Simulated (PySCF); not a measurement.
Gas-phase reaction: GeH3F + GeHF3 + 2 O2 → 4 FO + 2 GeH2

Method: PySCF energies plus ideal-gas RRHO corrections (1 bar). † marks an energy on the PBE0/def2-TZVP geometry and frequencies; other levels use their own. MP2 freezes the core. 6-31G* has spherical d functions here. Open shells (unrestricted): O2 (multiplicity 3), FO (multiplicity 2); the rest are closed-shell singlets. Spin-orbit splitting is ignored; it lowers the true energy and changes the entropy of FO. B3LYP is the form with VWN-RPA correlation. Ge: all electrons, no relativistic terms. GeHF3, GeH2: computed as isolated molecules; such fragments, hydroxides, amides, oligomers or adducts are transient or little studied in the gas. MP2 isn't extrapolated to the basis-set limit.

| level | ΔH°(298 K), kJ |
|---|---|
| B3LYP/6-31G* | ___ |
| B3LYP/def2-TZVP† | ___ |
| HF/6-31G* | 1892 |
| HF/def2-TZVP† | 1957 |
| M06-2X/def2-TZVP† | 2151 |
| MP2/def2-SVP† | 2254 |
| PBE/def2-TZVP† | ___ |
| PBE0/def2-QZVP† | ___ |
| PBE0/def2-SVP† | 2029 |
| ωB97X-V/def2-TZVP† | 2060 |

Fill in the missing entries.


- B3LYP/6-31G*, ΔH°(298 K), kJ: 1920
- B3LYP/def2-TZVP†, ΔH°(298 K), kJ: 1984
- PBE/def2-TZVP†, ΔH°(298 K), kJ: 1974
- PBE0/def2-QZVP†, ΔH°(298 K), kJ: 2045
